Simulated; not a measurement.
The numbers below are computed, except where a source is named.
Valence configurations of the astatine ion At+. Level of theory: Dirac Kohn-Sham, LDA (Slater exchange, Perdew-Wang correlation), spin-unpolarised, spherical densities, finite nucleus; open shells fill j = l - 1/2 first; Fermi nuclear charge, rms radius 5.5391 fm (a radial shooting solver on a logarithmic mesh with Libxc functionals). Energies are relative to [Hg] 6p4; eigenvalues in eV.

| valence | E (eV) | e(4f5/2) | e(4f7/2) | e(5d3/2) | e(5d5/2) | e(6p1/2) |
|---|---|---|---|---|---|---|
| [Hg] 6p4 | 0.000 | -206.12 | -199.62 | -50.315 | -46.372 | -16.889 |
| [Xe] 4f14 5d10 6s1.5 6p4.5 | 7.112 | -207.13 | -200.63 | -51.240 | -47.285 | -17.371 |
| [Xe] 4f14 5d10 6s1 6p5 | 14.324 | -208.13 | -201.63 | -52.146 | -48.180 | -17.840 |
| [Xe] 4f14 5d10 6p6 | 29.036 | -210.07 | -203.57 | -53.908 | -49.920 | -18.742 |
| [Xe] 4f14 5d9 6s2 6p5 | 34.709 | -213.04 | -206.53 | -55.445 | -51.355 | -18.573 |
| [Xe] 4f14 5d9 6s1.5 6p5.5 | 42.328 | -214.02 | -207.51 | -56.326 | -52.225 | -19.028 |
| [Xe] 4f13.5 5d10 6s1.5 6p5 | 103.01 | -218.09 | -211.50 | -54.923 | -50.791 | -18.295 |
| [Xe] 4f13.5 5d10 6s1 6p5.5 | 110.53 | -219.07 | -212.48 | -55.814 | -51.671 | -18.753 |
| [Xe] 4f13 5d10 6s2 6p5 | 196.31 | -228.21 | -221.54 | -57.759 | -53.460 | -18.754 |
| [Xe] 4f13 5d10 6s1.5 6p5.5 | 204.04 | -229.19 | -222.52 | -58.651 | -54.341 | -19.214 |

NIST lists [Hg] 6p4 as the ground configuration; this level of theory agrees among the configurations tried. The energies are those of spherical spin-averaged densities, not of single terms.

Timing: 10 timed runs behind this took 0.16 to 0.17 s of wall time each (median 0.16 s), on one thread (processor not recorded).
